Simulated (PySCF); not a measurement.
Removal energies of Th⁴⁺ from EOM-IP-GCCSD

Reference: closed-shell Th⁴⁺, [Rn]; one electron is removed. Calculated with PySCF 2.14, two-component X2C-1e with screened spin-orbit coupling, dyall-v2z with one added diffuse shell each of s, p, d, f, g type (27s24p18d12f3g, 300 functions); frozen [Xe] 4f14; the 212 highest virtual spinors dropped; of the others 108 kept and the rest restored at second order. No Breit or QED terms. Binding energies in eV.

```json
{"level": "5d5/2", "Koopmans": "133.71"}
{"level": "6p1/2", "Koopmans": "67.264"}
{"level": "6p3/2", "Koopmans": "58.133"}
```

Task: How does correlation move these levels?

Result: 5d5/2: second order 132.53, EOM-CCSD 132.58; 6p1/2: second order 67.270, EOM-CCSD 67.220; 6p3/2: second order 58.708, EOM-CCSD 58.658.

For comparison, the ionisation energy of Th⁴⁺ is 58 ± 1.9 eV (theoretical estimate listed by NIST; NIST Atomic Spectra Database, ionization energies).

Only part of the computed levels is shown.

The PySCF run behind this lasted 25 s of wall time on 8 threads of Intel Xeon Platinum 8259CL. The host was shared, so the time is rough. Work shared with other runs, such as the integrals, isn't counted.
